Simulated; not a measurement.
Reactions of C$_{3}$H$_{8}$BF, SMILES `BC(C)(C)F`.

Computed with an electronic-structure code on PBE0-D4/def2-TZVP structures; ΔE is electronic, products minus reactants. CCSD(T)/CBS is the MP2 limit (def2-TZVPP, def2-QZVPP) plus CCSD(T) − MP2 in def2-TZVPP, frozen cores. This one scheme is used for every species. DFT in def2-TZVPP. For As outer-core shells are correlated without core-valence functions, which leaves a few kJ/mol of doubt a bond. Scalar relativity is left out up to krypton. One conformer a species, not always the lowest. Close contacts that the SMILES don't draw, and that count in the energies: H···B 1.36 Å in `B[As](C)[SiH3]`.

```
                                                    reaction  MP2/CBS(def2) (kcal/mol)  PBE0-D4 (kcal/mol)  CCSD(T)/CBS(def2) (kcal/mol)
                       `BC(C)(C)F` + H–F → `CC(C)(F)F` + BH₃                       8.4                 5.4                           6.5
                   `BC(C)(C)F` + `COCN` → `BNCOC` + `CC(C)F`                     -37.9               -37.9                         -37.6
`BC(C)(C)F` + `C[NH][AlH][F]` → `C[N](C)[AlH][F]` + `BC(C)F`                      10.6                 8.9                          10.2
                 `BC(C)(C)F` + `BNCC` → `BN(B)CC` + `CC(C)F`                     -27.8               -26.0                         -26.9
       `BC(C)(C)F` + `O[SiH](O)F` → `BO[SiH](O)F` + `CC(C)F`                     -33.9               -33.5                         -34.0
  `BC(C)(C)F` + `C[AsH][SiH3]` → `B[As](C)[SiH3]` + `CC(C)F`                     -16.6               -17.2                         -13.5
   `BC(C)(C)F` + `CCNC(C)(C)C` → `BN(CC)C(C)(C)C` + `CC(C)F`                     -40.6               -39.2                         -39.7
  `BC(C)(C)F` + `[OH][AlH][OH]` → `B[O][AlH][OH]` + `CC(C)F`                     -36.5               -36.9                         -36.7
                   `BC(C)(C)F` + `OCCO` → `COCCO` + `BC(C)F`                      13.7                11.6                          12.7
```

Largest T1 diagnostic: 0.014, for `B[O][AlH][OH]`.

Wall times of runs on species here (2 to 24 atoms): PBE0-D4/def2-TZVPP single point (22 runs), 0.15 to 4.1 s each on 2 to 4 threads, plus one NVIDIA H100 GPU for 2 of the runs; PBE0-D4/def2-TZVP relaxation (22 runs), 0.76 to 66 s each on 2 to 4 threads, plus one NVIDIA H100 GPU for 3 of the runs; MP2/def2-QZVPP single point (16 runs), 7.5 to 32 s each on 2 to 4 threads, plus one NVIDIA H100 GPU for 3 of the runs; PBE0-D4/def2-TZVP vibrational analysis (15 runs), 1.2 s to 2.9 min each on 2 to 4 threads. They ran on various AMD EPYC, Arm Neoverse and Intel Xeon processors (where recorded). Some hosts and some GPUs were shared, and the program was a development build.
